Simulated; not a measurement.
Consider the redistribution: `[NH2][Zn][CH2][TeH]` + `C[B](C)[GaH2]` → `C[B]([GaH2])[TeH]` + `C[CH2][Zn][NH2]`.

Program: an electronic-structure code. Geometries: PBE0-D4/def2-TZVP. ΔE: electronic, gas phase. CBS: MP2 limit from def2 TZ/QZ plus the TZ coupled-cluster correction, frozen cores. Functionals use def2-TZVPP. B3LYP here is the variant with VWN-RPA as its local correlation; programs differ in this. def2 core potentials past Kr. For Ga, Te outer-core shells are correlated without core-valence functions, which leaves a few kJ/mol of doubt a bond. Scalar relativity is left out up to krypton. Each species was taken in one conformer, which may not be the lowest.

```
              species  B3LYP energy (Eh)
`[NH2][Zn][CH2][TeH]`        -2143.46855
      `C[B](C)[GaH2]`        -2030.80710
  `C[B]([GaH2])[TeH]`        -2259.60328
    `C[CH2][Zn][NH2]`        -1914.69032
```

**Question.** Work out ΔE.

**Answer.** ΔE = (-2259.60328) + (-1914.69032) − (-2143.46855) − (-2030.80710) = -0.01795 Eh = -47.1 kJ/mol. CCSD(T)/CBS gives -51.4 kJ/mol.

Largest T1 diagnostic among the species: 0.014.

At CCSD(T), def2-SVP lies −16.4 kJ/mol from the extrapolated value and def2-TZVPP −2.0 kJ/mol. In def2-TZVPP, CCSD(T) changes the Hartree–Fock value by −13.6 kJ/mol (the triples alone add −3.2 kJ/mol) and MP2 by −16.1 kJ/mol.

Wall-clock times of runs on species here (9 to 12 atoms): PBE0-D4/def2-TZVPP single point (4 runs), 1.9 to 4.2 s each; CCSD(T)/def2-TZVPP single point (2 runs), 89 s to 4.9 min each. They ran on 4 threads of various AMD EPYC and Arm Neoverse processors. The hosts were shared with other jobs. The program was a development build.
